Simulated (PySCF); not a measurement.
These are PBE-D3(BJ)/def2-TZVP // BP86-D3(BJ)/def2-SVP (PySCF) values and carry that method's errors. Gas-phase values, no solvent. One relaxed conformer stands for a flexible species; it need not be the lowest. 

Reference species: [Zn(CH3)(N(CH3)2)] (neutral, multiplicity 1).

```
Quantity                                                         Value
------------------------------------------------------------  --------
HOMO                                                          -4.36 eV
charge on the central atom (Mulliken)                           0.18 e
mean distance from the central atom to its bonded neighbours   1.879 Å
```

Changed species: [Zn(N(CH3)2)2] (2 of 2 CH3 replaced by N(CH3)2; the reference has 1 of 2 CH3 replaced by N(CH3)2).

Q: What does the change do to the HOMO, charge on the central atom (Mulliken) and mean distance from the central atom to its bonded neighbours?

A: the HOMO decreases by 0.16 eV, to -4.52 eV; the charge on the central atom (Mulliken) falls by 0.13 e, to 0.05 e; the mean distance from the central atom to its bonded neighbours drops by 0.065 Å, to 1.814 Å.
